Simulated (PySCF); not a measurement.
PySCF input for 2-fluorocyclopenta-1,3-diene (C5H5F), SMILES FC1=CCC=C1, CAM-B3LYP/def2-TZVP. Geometry: PBE0-D3(BJ)/def2-SVP. One conformer was computed; it need not be the lowest.

```python
import numpy as np
from pyscf import gto, scf, dft, lo
from pyscf.data import radii
from pyscf.prop.polarizability import rks as pol

mol = gto.M(
    atom='''
    F     0.00126633   -2.06460572   -0.00000000
    C     0.04415312   -0.74077644    0.00000000
    C     1.14719726    0.03159049    0.00000000
    C     0.68587087    1.45339921    0.00000000
    C    -0.80926742    1.35946688    0.00000000
    C    -1.17447373    0.06165961   -0.00000000
    H     2.18200017   -0.30585172    0.00000000
    H     1.05212696    2.01229621   -0.88148901
    H     1.05212696    2.01229621    0.88148900
    H    -1.47521739    2.22294234    0.00000000
    H    -2.18331424   -0.35227000   -0.00000000
    ''',
    basis='def2-TZVP',
    charge=0,
    spin=0,
    symmetry=True,
    max_memory=1600,
    verbose=4,
)
mf = dft.RKS(mol, xc='cam-b3lyp').density_fit(auxbasis='def2-universal-jkfit')
mf.grids.level = 3
mf.conv_tol = 1e-10
mf.max_cycle = 100
mf.kernel()
mf.analyze()

dm = mf.make_rdm1()
dma, dmb = (dm[0], dm[1]) if dm.ndim == 3 else (dm / 2, dm / 2)
S, Zs, sl = mol.intor('int1e_ovlp'), mol.atom_charges(), mol.aoslice_by_atom()[:, 2:]
def atom_sum(d, blocks=sl):
    return np.array([d[p0:p1].sum() for p0, p1 in blocks])
pop = {'Mulliken': (atom_sum(np.diag(dma @ S)), atom_sum(np.diag(dmb @ S)))}
for name, c in (('lowdin', lo.orth_ao(mol, 'lowdin', pre_orth_ao=None)), ('meta_lowdin', lo.orth_ao(mol, 'meta_lowdin'))):
    c = S @ c
    pop[name] = (atom_sum(np.diag(c.T @ dma @ c)), atom_sum(np.diag(c.T @ dmb @ c)))
orbo = mf.mo_coeff[:, mf.mo_occ > 0]
c = S @ lo.vec_lowdin(lo.iao.iao(mol, orbo), S)
ref = lo.iao.reference_mol(mol).aoslice_by_atom()[:, 2:]
pop['IAO'] = (atom_sum(np.diag(c.T @ dma @ c), ref), atom_sum(np.diag(c.T @ dmb @ c), ref))
for name, (a, b) in pop.items():
    print(name, 'charges', (Zs - a - b).round(4), 'spin', (a - b).round(4))
PS, RS = (dma + dmb) @ S, (dma - dmb) @ S
mayer = np.array([[(PS[a:b, c:d] * PS[c:d, a:b].T + RS[a:b, c:d] * RS[c:d, a:b].T).sum() for c, d in sl] for a, b in sl])
c = S @ lo.orth_ao(mol, 'lowdin', pre_orth_ao=None)
wa, wb = c.T @ dma @ c, c.T @ dmb @ c
wiberg = np.array([[2 * (wa[a:b, e:f]**2 + wb[a:b, e:f]**2).sum() for e, f in sl] for a, b in sl])
for i in range(mol.natm):
    for j in range(i):
        if max(mayer[i, j], wiberg[i, j]) > 0.1:
            print(f'bond order {mol.atom_symbol(j)}{j + 1}-{mol.atom_symbol(i)}{i + 1}: Mayer {mayer[i, j]:.3f}, Wiberg (Lowdin) {wiberg[i, j]:.3f}')
# multipoles about the centre of nuclear charge
Zn = np.array([gto.charge(mol.atom_pure_symbol(i)) for i in range(mol.natm)])
O = Zn @ mol.atom_coords() / Zn.sum()
R = mol.atom_coords() - O
with mol.with_common_orig(O):
    r, rr = mol.intor('int1e_r'), mol.intor('int1e_rr').reshape(3, 3, mol.nao, mol.nao)
dip = (Zs @ R - np.einsum('xij,ij->x', r, dma + dmb)) * 2.541746473
q2 = np.einsum('a,ax,ay->xy', Zs, R, R) - np.einsum('xyij,ij->xy', rr, dma + dmb)
quad = (1.5 * q2 - 0.5 * np.trace(q2) * np.eye(3)) * 1.3450342
print('dipole / D', dip.round(4), 'traceless quadrupole (Buckingham) / D A', quad.round(4))
# charges fitted to the electrostatic potential on shells of 1.4 to 2.0 van der Waals radii
rv = radii.VDW[Zn]
leb = dft.LebedevGrid.MakeAngularGrid(50)[:, :3]
pts = np.vstack([p for s in (1.4, 1.6, 1.8, 2.0) for i in range(mol.natm) for p in [mol.atom_coord(i) + s * rv[i] * leb]
                 for p in [p[(np.linalg.norm(p[:, None] - mol.atom_coords(), axis=2) >= s * rv - 1e-6).all(1)]]])
A = 1 / np.linalg.norm(pts[:, None] - mol.atom_coords(), axis=2)
V = A @ Zs - np.hstack([np.einsum('gij,ij->g', mol.intor('int1e_grids', grids=p), dma + dmb) for p in np.array_split(pts, 40)])
n = mol.natm
esp = np.linalg.solve(np.block([[A.T @ A, np.ones((n, 1))], [np.ones((1, n)), np.zeros((1, 1))]]), np.r_[A.T @ V, mol.charge])[:n]
print('ESP charges', esp.round(4))
p = pol.Polarizability(mf)
p.max_cycle_cphf = 60
try:
    alpha = p.polarizability()
except RuntimeError as err:
    print('polarisability failed:', err)
```

It prints:

```
PySCF version 2.14.0

[INPUT] verbose = 4
[INPUT] num. atoms = 11
[INPUT] num. electrons = 44
[INPUT] charge = 0
[INPUT] spin (= nelec alpha-beta = 2S) = 0
[INPUT] symmetry True subgroup None
[INPUT] Mole.unit = angstrom
[INPUT] Symbol           X                Y                Z      unit          X                Y                Z       unit  Magmom
[INPUT]  1 F      0.001266330000  -2.064605720000   0.000000000000 AA    0.002393016883  -3.901539366010   0.000000000000 Bohr   0.0
[INPUT]  2 C      0.044153120000  -0.740776440000   0.000000000000 AA    0.083437304345  -1.399864591130   0.000000000000 Bohr   0.0
[INPUT]  3 C      1.147197260000   0.031590490000   0.000000000000 AA    2.167888632251   0.059697374241   0.000000000000 Bohr   0.0
[INPUT]  4 C      0.685870870000   1.453399210000   0.000000000000 AA    1.296108101117   2.746526456559   0.000000000000 Bohr   0.0
[INPUT]  5 C     -0.809267420000   1.359466880000   0.000000000000 AA   -1.529293785333   2.569020078617   0.000000000000 Bohr   0.0
[INPUT]  6 C     -1.174473730000   0.061659610000   0.000000000000 AA   -2.219433690196   0.116519775847   0.000000000000 Bohr   0.0
[INPUT]  7 H      2.182000170000  -0.305851720000   0.000000000000 AA    4.123382725054  -0.577975985527   0.000000000000 Bohr   0.0
[INPUT]  8 H      1.052126960000   2.012296210000  -0.881489010000 AA    1.988231802671   3.802688718400  -1.665772810714 Bohr   0.0
[INPUT]  9 H      1.052126960000   2.012296210000   0.881489000000 AA    1.988231802671   3.802688718400   1.665772791817 Bohr   0.0
[INPUT] 10 H     -1.475217390000   2.222942340000   0.000000000000 AA   -2.787756841296   4.200752213300   0.000000000000 Bohr   0.0
[INPUT] 11 H     -2.183314240000  -0.352270000000   0.000000000000 AA   -4.125865957463  -0.665693821901   0.000000000000 Bohr   0.0

nuclear repulsion = 216.473315115866
point group symmetry = Cs
symmetry origin: [ 1.28844963e-09  2.57689927e-09 -4.29483212e-10]
symmetry axis x: [ 1.00000000e+00  1.37046809e-09 -2.98048271e-10]
symmetry axis y: [ 1.37046809e-09 -1.00000000e+00  2.60823856e-10]
symmetry axis z: [2.98048270e-10 2.60823913e-10 1.00000000e+00]
num. orbitals of irrep A' = 147
num. orbitals of irrep A" = 69
number of shells = 86
number of NR pGTOs = 316
number of NR cGTOs = 216
basis = def2-TZVP
ecp = {}


[settings echo left out]
init E= -294.387215270987
HOMO (A") = -0.246522265794584  LUMO (A") = -0.0651831709546106  gap/eV = 4.93449
cycle= 1 E= -293.271443035883  delta_E= 1.12  |g|= 0.503  |ddm|=  2.8
HOMO (A") = -0.258949570918408  LUMO (A") = 0.0314838744178608  gap/eV = 7.90310
cycle= 2 E= -293.274278778929  delta_E= -0.00284  |g|= 0.548  |ddm|= 1.11
HOMO (A") = -0.280783729443112  LUMO (A") = 0.0192846301097481  gap/eV = 8.16528
cycle= 3 E= -293.319096449055  delta_E= -0.0448  |g|= 0.0597  |ddm|= 0.585
HOMO (A") = -0.289115859589209  LUMO (A") = 0.0131821951120302  gap/eV = 8.22595
cycle= 4 E= -293.319631248936  delta_E= -0.000535  |g|= 0.03  |ddm|= 0.0689
HOMO (A") = -0.285288547501188  LUMO (A") = 0.016888919132878  gap/eV = 8.22267
cycle= 5 E= -293.319839357118  delta_E= -0.000208  |g|= 0.00557  |ddm|= 0.0243
HOMO (A") = -0.285412987066889  LUMO (A") = 0.0168348872305214  gap/eV = 8.22458
cycle= 6 E= -293.319845876273  delta_E= -6.52e-06  |g|= 0.00221  |ddm|= 0.0068
HOMO (A") = -0.285574876644048  LUMO (A") = 0.0166673274481194  gap/eV = 8.22443
cycle= 7 E= -293.319847153813  delta_E= -1.28e-06  |g|= 0.00059  |ddm|= 0.00193
HOMO (A") = -0.285562668513287  LUMO (A") = 0.0167162688064807  gap/eV = 8.22543
cycle= 8 E= -293.319847295131  delta_E= -1.41e-07  |g|= 0.000169  |ddm|= 0.000943
HOMO (A") = -0.285554287473415  LUMO (A") = 0.0167210294719301  gap/eV = 8.22533
cycle= 9 E= -293.319847306741  delta_E= -1.16e-08  |g|= 6.75e-05  |ddm|= 0.000285
HOMO (A") = -0.285560777801777  LUMO (A") = 0.0167208527678997  gap/eV = 8.22550
cycle= 10 E= -293.319847308676  delta_E= -1.94e-09  |g|= 2.18e-05  |ddm|= 0.000134
HOMO (A") = -0.285561749926767  LUMO (A") = 0.0167214115580232  gap/eV = 8.22554
cycle= 11 E= -293.319847308798  delta_E= -1.23e-10  |g|= 8.92e-06  |ddm|= 3.26e-05
HOMO (A") = -0.285560991486459  LUMO (A") = 0.0167218884790258  gap/eV = 8.22554
cycle= 12 E= -293.31984730882  delta_E= -2.12e-11  |g|= 1.69e-06  |ddm|= 8.86e-06
HOMO (A") = -0.285561323579022  LUMO (A") = 0.0167217550936418  gap/eV = 8.22554
Extra cycle  E= -293.319847308821  delta_E= -1.31e-12  |g|= 1.52e-06  |ddm|= 3.35e-06
converged SCF energy = -293.319847308821
**** SCF Summaries ****
Total Energy =                        -293.319847308820954
Nuclear Repulsion Energy =             216.473315115865773
One-electron Energy =                 -828.033370148337553
Two-electron Energy =                  318.240207723650826
Two-electron Coulomb Energy =          357.578065729132504
DFT Exchange-Correlation Energy =      -39.337858005481678
HOMO-LUMO gap [eV] =                     8.225541541075883
Wave-function symmetry = A'
occupancy for each irrep:     A'   A"
[...]
pop of  1 C 4dyz          0.00008
pop of  1 C 4dz^2         0.00020
pop of  1 C 4dxz          0.00002
pop of  1 C 4dx2-y2       0.00122
pop of  1 C 4f-3          0.00093
pop of  1 C 4f-2          0.00003
pop of  1 C 4f-1          0.00071
pop of  1 C 4f+0          0.00055
pop of  1 C 4f+1          0.00054
pop of  1 C 4f+2          0.00012
pop of  1 C 4f+3          0.00035
pop of  2 C 1s            1.99989
pop of  2 C 2s            0.98672
pop of  2 C 3s            0.00335
pop of  2 C 4s            0.00047
pop of  2 C 5s            0.00009
pop of  2 C 2px           1.09021
pop of  2 C 2py           1.00809
pop of  2 C 2pz           1.08562
pop of  2 C 3px           0.00375
pop of  2 C 3py           0.00575
pop of  2 C 3pz           0.00744
pop of  2 C 4px           0.00097
pop of  2 C 4py           0.00069
pop of  2 C 4pz           0.00032
pop of  2 C 3dxy          0.00184
pop of  2 C 3dyz          0.00033
pop of  2 C 3dz^2         0.00206
pop of  2 C 3dxz          0.00100
pop of  2 C 3dx2-y2       0.00105
pop of  2 C 4dxy          0.00036
pop of  2 C 4dyz          0.00012
pop of  2 C 4dz^2         0.00015
pop of  2 C 4dxz          0.00019
pop of  2 C 4dx2-y2       0.00058
pop of  2 C 4f-3          0.00064
pop of  2 C 4f-2          0.00005
pop of  2 C 4f-1          0.00033
pop of  2 C 4f+0          0.00034
pop of  2 C 4f+1          0.00074
pop of  2 C 4f+2          0.00009
pop of  2 C 4f+3          0.00038
pop of  3 C 1s            1.99988
pop of  3 C 2s            0.98821
pop of  3 C 3s            0.00239
pop of  3 C 4s            0.00047
pop of  3 C 5s            0.00002
pop of  3 C 2px           1.02620
pop of  3 C 2py           1.04502
pop of  3 C 2pz           1.11204
pop of  3 C 3px           0.00327
pop of  3 C 3py           0.00338
pop of  3 C 3pz           0.00203
pop of  3 C 4px           0.00040
pop of  3 C 4py           0.00038
pop of  3 C 4pz           0.00019
pop of  3 C 3dxy          0.00042
pop of  3 C 3dyz          0.00168
pop of  3 C 3dz^2         0.00160
pop of  3 C 3dxz          0.00125
pop of  3 C 3dx2-y2       0.00141
pop of  3 C 4dxy          0.00045
pop of  3 C 4dyz          0.00013
pop of  3 C 4dz^2         0.00020
pop of  3 C 4dxz          0.00007
pop of  3 C 4dx2-y2       0.00021
pop of  3 C 4f-3          0.00008
pop of  3 C 4f-2          0.00015
pop of  3 C 4f-1          0.00089
pop of  3 C 4f+0          0.00004
pop of  3 C 4f+1          0.00039
pop of  3 C 4f+2          0.00004
pop of  3 C 4f+3          0.00056
pop of  4 C 1s            1.99989
pop of  4 C 2s            0.99026
pop of  4 C 3s            0.00320
pop of  4 C 4s            0.00022
pop of  4 C 5s            0.00006
pop of  4 C 2px           1.02422
pop of  4 C 2py           1.08019
pop of  4 C 2pz           0.98985
pop of  4 C 3px           0.00427
pop of  4 C 3py           0.00424
pop of  4 C 3pz           0.00576
pop of  4 C 4px           0.00034
pop of  4 C 4py           0.00080
pop of  4 C 4pz           0.00051
pop of  4 C 3dxy          0.00078
pop of  4 C 3dyz          0.00121
pop of  4 C 3dz^2         0.00203
pop of  4 C 3dxz          0.00020
pop of  4 C 3dx2-y2       0.00185
pop of  4 C 4dxy          0.00069
pop of  4 C 4dyz          0.00019
pop of  4 C 4dz^2         0.00012
pop of  4 C 4dxz          0.00013
pop of  4 C 4dx2-y2       0.00022
pop of  4 C 4f-3          0.00018
pop of  4 C 4f-2          0.00009
pop of  4 C 4f-1          0.00061
pop of  4 C 4f+0          0.00023
pop of  4 C 4f+1          0.00040
pop of  4 C 4f+2          0.00002
pop of  4 C 4f+3          0.00078
pop of  5 C 1s            1.99989
pop of  5 C 2s            0.98796
pop of  5 C 3s            0.00363
pop of  5 C 4s            0.00045
pop of  5 C 5s            0.00008
pop of  5 C 2px           1.07008
pop of  5 C 2py           1.04660
pop of  5 C 2pz           1.02366
pop of  5 C 3px           0.00390
pop of  5 C 3py           0.00660
pop of  5 C 3pz           0.00298
pop of  5 C 4px           0.00064
pop of  5 C 4py           0.00089
pop of  5 C 4pz           0.00040
pop of  5 C 3dxy          0.00168
pop of  5 C 3dyz          0.00075
pop of  5 C 3dz^2         0.00219
pop of  5 C 3dxz          0.00101
pop of  5 C 3dx2-y2       0.00146
pop of  5 C 4dxy          0.00043
pop of  5 C 4dyz          0.00009
pop of  5 C 4dz^2         0.00016
pop of  5 C 4dxz          0.00008
pop of  5 C 4dx2-y2       0.00059
pop of  5 C 4f-3          0.00083
pop of  5 C 4f-2          0.00003
pop of  5 C 4f-1          0.00044
pop of  5 C 4f+0          0.00033
pop of  5 C 4f+1          0.00067
pop of  5 C 4f+2          0.00004
pop of  5 C 4f+3          0.00028
pop of  6 H 1s            0.86219
pop of  6 H 2s            0.00486
pop of  6 H 3s            0.00268
pop of  6 H 2px           0.00069
pop of  6 H 2py           0.00015
pop of  6 H 2pz           0.00025
pop of  7 H 1s            0.85944
pop of  7 H 2s            0.00373
pop of  7 H 3s            0.00237
pop of  7 H 2px           0.00029
pop of  7 H 2py           0.00027
pop of  7 H 2pz           0.00048
pop of  8 H 1s            0.85944
pop of  8 H 2s            0.00373
pop of  8 H 3s            0.00237
pop of  8 H 2px           0.00029
pop of  8 H 2py           0.00027
pop of  8 H 2pz           0.00048
pop of  9 H 1s            0.86783
pop of  9 H 2s            0.00467
pop of  9 H 3s            0.00264
pop of  9 H 2px           0.00036
pop of  9 H 2py           0.00049
pop of  9 H 2pz           0.00022
pop of  10 H 1s           0.86192
pop of  10 H 2s           0.00512
pop of  10 H 3s           0.00275
pop of  10 H 2px          0.00073
pop of  10 H 2py          0.00015
pop of  10 H 2pz          0.00013
 [note: PySCF takes these on meta-Lowdin orbitals]
 ** Mulliken atomic charges  **
charge of    0F =     -0.26241
charge of    1C =      0.28279
charge of    2C =     -0.20360
charge of    3C =     -0.19346
charge of    4C =     -0.11354
charge of    5C =     -0.15881
charge of    6H =      0.12918
charge of    7H =      0.13342
charge of    8H =      0.13342
charge of    9H =      0.12378
charge of   10H =      0.12921
Dipole moment(X, Y, Z, Debye):  0.04275,  1.90403, -0.00000
Mulliken charges [-0.198   0.2504 -0.2436 -0.1215 -0.1894 -0.168   0.1397  0.1235  0.1235
  0.1384  0.1451] spin [0. 0. 0. 0. 0. 0. 0. 0. 0. 0. 0.]
lowdin charges [ 0.2013 -0.2943 -0.1514 -0.2266 -0.1385 -0.13    0.1398  0.1591  0.1591
  0.1377  0.1438] spin [0. 0. 0. 0. 0. 0. 0. 0. 0. 0. 0.]
meta_lowdin charges [-0.2624  0.2828 -0.2036 -0.1935 -0.1135 -0.1588  0.1292  0.1334  0.1334
  0.1238  0.1292] spin [0. 0. 0. 0. 0. 0. 0. 0. 0. 0. 0.]
IAO charges [-0.2711  0.2929 -0.2328 -0.2547 -0.1403 -0.1894  0.1585  0.1624  0.1624
  0.153   0.1591] spin [0. 0. 0. 0. 0. 0. 0. 0. 0. 0. 0.]
bond order F1-C2: Mayer 1.076, Wiberg (Lowdin) 1.761
bond order F1-C3: Mayer 0.006, Wiberg (Lowdin) 0.147
bond order C2-C3: Mayer 1.760, Wiberg (Lowdin) 1.830
bond order C2-C4: Mayer 0.015, Wiberg (Lowdin) 0.268
bond order C3-C4: Mayer 1.003, Wiberg (Lowdin) 1.210
bond order C2-C5: Mayer 0.019, Wiberg (Lowdin) 0.276
bond order C3-C5: Mayer 0.071, Wiberg (Lowdin) 0.245
bond order C4-C5: Mayer 1.029, Wiberg (Lowdin) 1.205
bond order C2-C6: Mayer 1.094, Wiberg (Lowdin) 1.228
bond order C3-C6: Mayer -0.025, Wiberg (Lowdin) 0.247
bond order C4-C6: Mayer -0.006, Wiberg (Lowdin) 0.252
bond order C5-C6: Mayer 1.761, Wiberg (Lowdin) 1.910
bond order C2-H7: Mayer 0.006, Wiberg (Lowdin) 0.101
bond order C3-H7: Mayer 0.961, Wiberg (Lowdin) 0.852
bond order C4-H8: Mayer 0.927, Wiberg (Lowdin) 0.820
bond order C4-H9: Mayer 0.927, Wiberg (Lowdin) 0.820
bond order C5-H10: Mayer 0.955, Wiberg (Lowdin) 0.855
bond order C6-H11: Mayer 0.954, Wiberg (Lowdin) 0.847
dipole / D [ 0.0427  1.904  -0.    ] traceless quadrupole (Buckingham) / D A [[ 4.3899  1.0312 -0.    ]
 [ 1.0312 -1.0928 -0.    ]
 [-0.     -0.     -3.2971]]
ESP charges [-0.2097  0.3873 -0.385  -0.0295 -0.2245 -0.2542  0.1765  0.1021  0.1021
  0.1558  0.1792]
Isotropic polarizability 54.5795393915
Polarizability anisotropy 26.1431468176
 [note: both in bohr^3; this anisotropy uses only the diagonal elements in the input axes and leaves out xy = 2.85, so it is slightly below the rotation-invariant value]
```

The run converged.
